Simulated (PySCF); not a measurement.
Computed magnetic data of one metal complex (SC-NEVPT2 in the d shell, PySCF, with spin-orbit coupling):

| T / K | χT / cm³ K mol⁻¹ | μeff / μB |
| --- | --- | --- |
| 2 | 0.480 | 1.96 |
| 5 | 0.480 | 1.96 |
| 10 | 0.480 | 1.96 |
| 20 | 0.481 | 1.96 |
| 30 | 0.481 | 1.96 |
| 50 | 0.482 | 1.96 |
| 75 | 0.483 | 1.97 |
| 100 | 0.484 | 1.97 |
| 150 | 0.485 | 1.97 |
| 200 | 0.487 | 1.97 |
| 250 | 0.489 | 1.98 |
| 300 | 0.491 | 1.98 |

Powder magnetisation at 2 K: 0.21 μB at 0.5 T, 0.41 μB at 1 T, 0.72 μB at 2 T, 0.92 μB at 3 T, 1.08 μB at 5 T, 1.12 μB at 7 T.

Problem. Which of these complexes, all computed at model or optimised geometries, gave the data?
A. [TiBr4]- (d1, tetrahedral)
B. [Cu(NCH)2]2+ (d9, linear)
C. [Ag(H2O)4]2+ (d9, square planar)
D. [NbBr6]2- (d1, octahedral)

Solution. C. [Ag(H2O)4]2+ (d9, square planar) has NEVPT2: 2S+1 = 2, 1.98 μB at 300 K, 1.96 μB at 10 K, 1.12 μB at 7 T. The others: [NbBr6]2- (d1, octahedral) has NEVPT2: 2S+1 = 2, 1.10 μB at 300 K, 0.22 μB at 10 K, 0.01 μB at 7 T; [Cu(NCH)2]2+ (d9, linear) has NEVPT2: 2S+1 = 2, 2.19 μB at 300 K, 2.11 μB at 10 K, 1.21 μB at 7 T; [TiBr4]- (d1, tetrahedral) has NEVPT2: 2S+1 = 2, 1.78 μB at 300 K, 1.68 μB at 10 K, 0.95 μB at 7 T.

The d shell alone is too small an active space for [NbBr6]2- (an active orbital has only 0.62 squared overlap with the free ion's shell): its levels, fitted parameters, g values and moments show what this model gives and aren't sound predictions.

Timing: 4 timed runs behind this (inputs of 5 to 13 atoms) took 4.4 s to 2.5 min of wall time each, on one thread of various AMD EPYC, Arm Neoverse and Intel Xeon processors. The hosts were shared with other jobs.
